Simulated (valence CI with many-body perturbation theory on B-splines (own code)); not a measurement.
Results of a calculation; reference values are marked as such.
Ts78+: what the settings do

Method: valence CI with perturbative core correlation (CI+MBPT): three valence electrons over a frozen Dirac-Fock core [Kr], a basis of 6 s, 6 p, 5 d, 5 f, 1 g functions for each j, with the one-electron correlation potential Σ1 (screened to all orders), the two-electron term Σ2, the three-electron term Σ3, Breit, model QED; selected single and double excitations, second order for the rest, scaled by the run's own slope (own B-spline code, finite nucleus).

No measured spectrum was set against this ion. As an estimate, large intervals hold to a few tenths of a per cent, small ones and those within an open d or f shell to about a per cent. Only levels of the ground parity were solved; by the run's estimate the other parity begins above the list, which can be wrong where configurations are misplaced. The start configuration was taken from a lighter ion of the sequence.

The reference run has the lowest level (4d3/2^3) J=3/2 and an ionisation energy of 6446.06 eV. Its largest variational space holds 1903 state functions.

Levels are named by their leading jj configuration (3d3/2^4 stands for four electrons in 3d with j = 3/2), which in mixed levels can hold well under half, so a name can repeat and another be missing. Letters in brackets count levels of one name in rising energy.

Changed runs:
A. box radius (bohr) 1.8902 → 1.52
B. cutoff of virtual states (hartree) 27378 → 21840
C. screening of Σ1 on → off
D. scale of Σ1 1 → 3 (bad on purpose)

Excitation energies of the reference run in cm⁻¹, and shifts in cm⁻¹:

| Level | Reference | A | B | C | D |
| --- | --- | --- | --- | --- | --- |
| (4d3/2^2 4d5/2) J=5/2 [a] | 1552250 | +0.1 | -1.1 | +627 | +6286 |
| (4d3/2^2 4d5/2) J=3/2 | 1583550 | +0.1 | -1.1 | +627 | +6289 |
| (4d3/2^2 4d5/2) J=9/2 | 1611910 | +0.1 | -1.0 | +627 | +6290 |
| (4d3/2^2 4d5/2) J=7/2 | 1617960 | +0.1 | -1.1 | +628 | +6296 |
| (4d3/2^2 4d5/2) J=1/2 | 1618000 | +0.1 | -1.1 | +627 | +6290 |
| (4d3/2^2 4d5/2) J=5/2 [b] | 1767520 | +0.1 | -1.1 | +629 | +6319 |
| Ionisation energy (eV) | 6446.06 | +0.00057 | -0.0002 | +0.20 | +6.85 |

Cost: 5 timed runs behind this took 20 to 34 s of wall time each (median 22 s), on one thread of Intel Xeon 6975P-C (Granite Rapids). The hosts were shared, so the times are rough.
